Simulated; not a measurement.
Charge is removed step by step from the 7s level of Ds, starting from [Rn] 5f14 6d9 7s1. All-electron calculation, scalar-relativistic Kohn-Sham, r2SCAN, spin-unpolarised, spherical densities, finite nucleus; meta-GGA in the generalised Kohn-Sham scheme; Fermi nuclear charge, rms radius 6.05 fm (estimated from 0.836 A^(1/3) + 0.57 fm). Program: a radial shooting solver on a logarithmic mesh with Libxc functionals.

removed (e)  E - E(0) (eV)  eigenvalue (eV)  E minus straight line (eV)
0                    0.000           -8.085                       0.000
0.25                 2.243           -9.884                      -0.693
0.5                  4.941          -11.728                      -0.932
0.75                 8.106          -13.614                      -0.704
1                   11.746          -15.539                       0.000

Removing the whole electron costs 11.746 eV by Delta-SCF, against 8.085 eV from minus the eigenvalue at the starting occupation. Slater's transition state (half an electron removed) gives 11.728 eV. Integrating minus the eigenvalue over the occupation (Janak's theorem) gives 11.756 eV. In this scalar-relativistic scheme the density is built from large components alone, so the theorem holds only approximately. The mean slope of the eigenvalue, de/dn, is 7.45 eV per electron.

Run times: 5 timed runs behind this took 0.21 to 0.22 s of wall time each (median 0.22 s), on one thread (processor not recorded).
